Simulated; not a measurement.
Species: Hf4+. Configuration: [Kr] 4d10 4f14 5s2 5p5 5d1 (not the ground configuration). Method: Dirac Kohn-Sham, BP86, spin-unpolarised, spherical densities, finite nucleus; open shells fill j = l - 1/2 first; Fermi nuclear charge, rms radius 5.347 fm; computed with a radial shooting solver on a logarithmic mesh with Libxc functionals.

Unscreened Slater integrals over Kohn-Sham orbitals (eV). Large and small components are both included. Empty in this configuration: 5d5/2.

F0(5d3/2,5d3/2): 14.026
F2(5d3/2,5d3/2): 7.4467
F0(5d3/2,4f7/2): 17.751
F2(5d3/2,4f7/2): 4.5187
G3(5d3/2,4f7/2): 1.6861
G5(5d3/2,4f7/2): 1.2951
F0(5d3/2,4f5/2): 17.783
F2(5d3/2,4f5/2): 4.4519
G1(5d3/2,4f5/2): 1.9428
G3(5d3/2,4f5/2): 1.6324
F0(5d3/2,5p3/2): 15.741
F2(5d3/2,5p3/2): 7.9594
G1(5d3/2,5p3/2): 9.6725
G3(5d3/2,5p3/2): 6.0001
F0(5d3/2,5d5/2): 13.881
F2(5d3/2,5d5/2): 7.3713
G2(5d3/2,5d5/2): 7.3659
G4(5d3/2,5d5/2): 4.9128
F0(4f7/2,4f7/2): 37.607
F2(4f7/2,4f7/2): 17.872
F4(4f7/2,4f7/2): 11.211
F6(4f7/2,4f7/2): 8.0650
F0(4f7/2,4f5/2): 37.906
F2(4f7/2,4f5/2): 18.024
F4(4f7/2,4f5/2): 11.308
G2(4f7/2,4f5/2): 17.963
G4(4f7/2,4f5/2): 11.272
G6(4f7/2,4f5/2): 8.1098
F0(4f7/2,5p3/2): 22.444
F2(4f7/2,5p3/2): 7.3228
G2(4f7/2,5p3/2): 3.4667
G4(4f7/2,5p3/2): 2.7434
F0(4f7/2,5d5/2): 17.422
F2(4f7/2,5d5/2): 4.3394
F4(4f7/2,5d5/2): 2.1077
G1(4f7/2,5d5/2): 1.8871
G3(4f7/2,5d5/2): 1.5888
G5(4f7/2,5d5/2): 1.2242
F0(4f5/2,4f5/2): 38.212
F2(4f5/2,4f5/2): 18.181
F4(4f5/2,4f5/2): 11.410
F0(4f5/2,5p3/2): 22.507
F2(4f5/2,5p3/2): 7.2450
G2(4f5/2,5p3/2): 3.3588
G4(4f5/2,5p3/2): 2.6709
F0(4f5/2,5d5/2): 17.453
F2(4f5/2,5d5/2): 4.2743
F4(4f5/2,5d5/2): 2.0613
G1(4f5/2,5d5/2): 1.8058
G3(4f5/2,5d5/2): 1.5349
G5(4f5/2,5d5/2): 1.1858
F0(5p3/2,5p3/2): 18.497
F2(5p3/2,5p3/2): 10.019
F0(5p3/2,5d5/2): 15.522
F2(5p3/2,5d5/2): 7.7709
G1(5p3/2,5d5/2): 9.3168
G3(5p3/2,5d5/2): 5.7830
F0(5d5/2,5d5/2): 13.742
F2(5d5/2,5d5/2): 7.3048
F4(5d5/2,5d5/2): 4.8730

Time and hardware: the calculation behind this took 0.22 s of wall time on one thread (processor not recorded).
